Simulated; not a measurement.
`[SiH3][NH][AlH][BH]Cl`. Charge 0, multiplicity 1.

Cartesian coordinates in Å:
```
Si -0.524 -0.987 1.323
N -0.242 0.694 1.075
Al 0.391 1.404 -0.439
B 0.768 0.012 -2.008
Cl -0.467 -0.234 -3.230
H -1.957 -1.310 1.572
H -0.096 -1.667 0.066
H 0.262 -1.546 2.458
H -0.468 1.306 1.848
H 0.585 2.980 -0.488
H 1.749 -0.652 -2.176
```

(1) List the harmonic frequencies (cm⁻¹, unscaled) at PBE0-D4/def2-TZVP. (Estimate.)

(2) Is this a minimum?

(3) Give the ideal-gas thermochemistry at 298.15 K and 1 bar (rigid rotor, harmonic oscillator; point group C1, symmetry number 1).

Answers

(1) Computed: 37, 77, 95, 129, 163, 240, 414, 520, 545, 568, 616, 695, 712, 785, 841, 918, 930, 958, 985, 1041, 1111, 1914, 2191, 2200, 2208, 2604, 3598.

(2) Yes, all 27 modes are real.

(3) Zero-point energy 162.1 kJ/mol; H(298) − E = 187.3 kJ/mol; entropy 393.3 J/(mol·K), of which translation 168.7, rotation 120.6, vibration 103.9; G(298) − E = 70.0 kJ/mol. Modes under 100 cm⁻¹ are hindered rotations or soft bends, so the harmonic entropy is rough.

Wall times of runs on this molecule (11 atoms): PBE0-D4/def2-TZVP relaxation, 51 s; PBE0-D4/def2-TZVP vibrational analysis, 2.7 min. They ran on 4 threads of Arm Neoverse V2. The hosts were shared, and the program was a development build.
